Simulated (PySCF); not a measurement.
Species: C₅H₁₂N₂Si.
Atom-mapped SMILES: `[CH3:1][CH2:2][C:3]1=[N:4][N:5]([SiH3:6])[CH2:7][CH2:8]1`

Definitions: NICS(0) = −σiso at the ring centroid; NICS(1) = −σiso and NICS(1)zz = −σzz at ±1 Å along the ring normal z. Level: GIAO PBE0/pcSseg-1 (PySCF, non-relativistic, gas phase) on the GFN2-xTB geometry, one conformer.

Ring bond lengths (Å), with Mayer bond orders in brackets: C3–N4 1.272 (1.81), N4–N5 1.352 (1.07), N5–C7 1.467 (0.86), C7–C8 1.533 (1.05), C8–C3 1.519 (0.96).

**Question.** Give the NICS values of each ring in ppm.

**Answer.** 
```tsv
ring	type	NICS(0)	NICS(1), two faces	NICS(1)zz, two faces	rms pucker (Å)	centre to ring atoms, mean (Å)
C3–N4–N5–C7–C8	5-membered ring with 2 N; formal bonds 1 double, 4 single	-3.0	-2.8 / -2.5	-2.8 / -3.3	0.01	1.21
```

**Question.** What do they say, and how far can they be read as aromaticity?

**Answer.** 
- C3–N4–N5–C7–C8: mean NICS(1)zz -3.1 ppm, shielded. C7, C8 have four or more neighbours, and the NICS criterion for π rings isn't applied.

**Question.** At the second NICS(1) probe listed for ring C3–N4–N5–C7–C8, 1 Å off the ring, how large is the induced field along the normal in 1 T applied along it?

**Answer.** NICSzz × B0 = -3.3 ppm × 1 T = -3 μT, against the applied field.

Cost: about 1.6 min of CPU time on one thread; the machine was shared, so the figure is rough. This is the whole shielding run at PBE0/pcSseg-1, SCF included.
